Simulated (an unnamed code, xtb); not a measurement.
One start, two levels: GeF3(OH), start shape: seesaw, trans F/F.

```xyz
6

Ge     0.5956     0.0315    -0.0845
F      1.1286     1.1612     1.1047
F      0.0627    -1.0981    -1.2735
F      0.5046     1.3002    -1.2490
O     -0.8468    -0.3647     0.9385
H     -1.4449    -1.0302     0.5638
```
Charge 0, spin multiplicity 1.

With GFN2-xTB in xtb the first stationary point (minimum) lies 126.7 kJ/mol below the start; the intended bonds are there, in a shape that is tetrahedral; point group Cs.

**Question.** What does B3LYP (VWN5)/def2-TZVP, restricted as run in the unnamed code give from the same start?

**Answer.** The same connectivity: the first stationary point (minimum) lies 211.8 kJ/mol below the start; the intended bonds are there, in a shape that is tetrahedral; point group Cs.
Distances (Å): Ge1–F2 1.705, Ge1–F3 1.714, Ge1–F4 1.714, Ge1–O5 1.739, O5–H6 0.965; angles (°): F2–Ge1–F3 108.5, F2–Ge1–F4 108.5, F2–Ge1–O5 107.9, F3–Ge1–F4 106.3, F3–Ge1–O5 112.8, F4–Ge1–O5 112.8, Ge1–O5–H6 114.1.  Bonds are judged by distance (1.2 times the sum of covalent radii, 1.32 for bridging hydrogen, 1.5 where pieces are held stiffly; atoms across a flat four-ring of two O, N, S or halogen bridges, and doubly bridged s-block atoms, are not joined).
